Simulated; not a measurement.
Results of a calculation; reference values are marked as such.
Ionisation ladder of einsteinium, from Es LXXXIX to Es XCIX. Each ion is in the ground configuration listed by NIST, and IE = E(next ion) - E(this ion), with E = 0 for the bare nucleus. Level of theory: scalar-relativistic Kohn-Sham, exchange-only LDA, spin-polarised, spherical densities, point nucleus; open shells are filled with parallel spins first (spin-orbit coupling, left out, can overturn this in heavy ions) (a radial shooting solver on a logarithmic mesh with Libxc functionals).

species    configuration  E (hartree)  IE, Delta-SCF (eV)  -e(HOMO) (eV)     HOMO  <r> HOMO (bohr)  IE, NIST (eV)    kind  error (eV)
Es LXXXIX       [Ne] 3s1  -22061.8828             14726.8        14650.6    3s up            0.123          14700  theory       +26.8
Es XC               [Ne]  -21520.6829               31076          30858       2p           0.0479          29700  theory     +1375.8
Es XCI      [He] 2s2 2p5  -20378.6674               31548          31331  2p down           0.0477          30100  theory     +1447.5
Es XCII     [He] 2s2 2p4  -19219.3168               32010          31799  2p down           0.0475          30700  theory     +1309.6
Es XCIII    [He] 2s2 2p3  -18042.9854               32635          32408    2p up           0.0472          31100  theory     +1534.7
Es XCIV     [He] 2s2 2p2  -16843.6830               33117          32892    2p up           0.0470          37400  theory     -4282.5
Es XCV      [He] 2s2 2p1  -15626.6387               33590          33370    2p up           0.0468          38100  theory     -4509.6
Es XCVI         [He] 2s2  -14392.2129               39112          38928       2s           0.0495          38900  theory      +212.4
Es XCVII        [He] 2s1  -12954.8582               39624          39433    2s up           0.0493          39451  theory      +172.7
Es XCVIII           [He]  -11498.6977              155359         154592       1s           0.0121         154344  theory     +1014.6
Es XCIX              1s1   -5789.3743              157537         156763    1s up           0.0120         156927  theory      +609.9

Reference values: NIST Atomic Spectra Database (exp. = measured, semi-emp. = semi-empirical, theory = theoretical value adopted there). Errors are taken from the NIST values before rounding. The ionisation energy per charge of the ion left behind rises most, in proportion, at Es XCVIII ([He]), from 408.50 to 1585.3 eV. Open shells are spherical and high-spin; term and fine-structure splittings are not resolved. Spin-orbit splitting is averaged out at the scalar-relativistic level. Nuclear size, the Breit interaction and QED, all absent here, shift the 1s and 2s values of heavy ions.

Timing: 11 timed runs behind this took 0.03 to 0.12 s of wall time each (median 0.07 s), on one thread (processor not recorded).
